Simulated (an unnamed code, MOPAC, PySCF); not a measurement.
Torsion H4–C1–B2–Br3 in CH4BBr (SMILES CBBr); at each angle all else is relaxed with GFN2-xTB, and the levels are single points there.
Geometry at 0° (charge 0, multiplicity 1):
```xyz
7

C     -0.739    -0.075    -0.048
B      0.647     0.532     0.366
Br     1.424     1.915    -0.611
H     -1.184     0.378    -0.932
H     -1.457     0.013     0.769
H     -0.650    -1.147    -0.232
H      1.232     0.132     1.301
```

On the grid 0° to 120°, 60° is the highest and 0° the lowest point at MP2/CBS(cc-pVTZ, cc-pVQZ) + ΔCCSD(T)/cc-pVTZ.

Frozen-core correlation. Filled d and f shells under p-block atoms count as core. CBS(a, b) extrapolates the correlation energy as X⁻³ and adds the Hartree–Fock energy of set b. Rows in 3-21G, 6-31G*, STO-3G carry no dispersion term and start afresh at each structure (6-31G* with six Cartesian d functions); the Pople sets are all-electron and without relativity. The state reached by PM3, PM6, PM7 isn't checked; PM7 holds dispersion and hydrogen-bond terms.

Programs: the unnamed code with Gaussian orbitals; MOPAC for PM3, PM6, PM7 (differences of heats of formation); PySCF for 3-21G rows, 6-31G* rows, STO-3G rows, the dispersion terms.

Other levels give for the energy at 60° less that at 0°: PBE/def2-TZVPP 1.9; B3LYP/def2-TZVPP 1.8; B3LYP-D3(BJ)/def2-TZVPP 1.6; wB97M-V/def2-TZVPP 1.3; MP2/CBS(cc-pVTZ, cc-pVQZ) + ΔCCSD(T)/cc-pVTZ 1.6 kJ/mol.

Common cheap choices:

```json
[
 {"level": "PM3", "energy at 60° less that at 0° (kJ/mol)": "0.1", "less 1.6 (MP2/CBS(cc-pVTZ, cc-pVQZ) + ΔCCSD(T)/cc-pVTZ)": "-1.5"},
 {"level": "PM6", "energy at 60° less that at 0° (kJ/mol)": "0.2", "less 1.6 (MP2/CBS(cc-pVTZ, cc-pVQZ) + ΔCCSD(T)/cc-pVTZ)": "-1.4"},
 {"level": "PM7", "energy at 60° less that at 0° (kJ/mol)": "0.5", "less 1.6 (MP2/CBS(cc-pVTZ, cc-pVQZ) + ΔCCSD(T)/cc-pVTZ)": "-1.0"},
 {"level": "HF/STO-3G", "energy at 60° less that at 0° (kJ/mol)": "2.0", "less 1.6 (MP2/CBS(cc-pVTZ, cc-pVQZ) + ΔCCSD(T)/cc-pVTZ)": "0.5"},
 {"level": "HF/6-31G*", "energy at 60° less that at 0° (kJ/mol)": "1.1", "less 1.6 (MP2/CBS(cc-pVTZ, cc-pVQZ) + ΔCCSD(T)/cc-pVTZ)": "-0.4"},
 {"level": "B3LYP/3-21G", "energy at 60° less that at 0° (kJ/mol)": "1.8", "less 1.6 (MP2/CBS(cc-pVTZ, cc-pVQZ) + ΔCCSD(T)/cc-pVTZ)": "0.2"},
 {"level": "B3LYP/6-31G*", "energy at 60° less that at 0° (kJ/mol)": "1.7", "less 1.6 (MP2/CBS(cc-pVTZ, cc-pVQZ) + ΔCCSD(T)/cc-pVTZ)": "0.2"},
 {"level": "M06-2X/6-31G*", "energy at 60° less that at 0° (kJ/mol)": "1.1", "less 1.6 (MP2/CBS(cc-pVTZ, cc-pVQZ) + ΔCCSD(T)/cc-pVTZ)": "-0.5"}
]
```
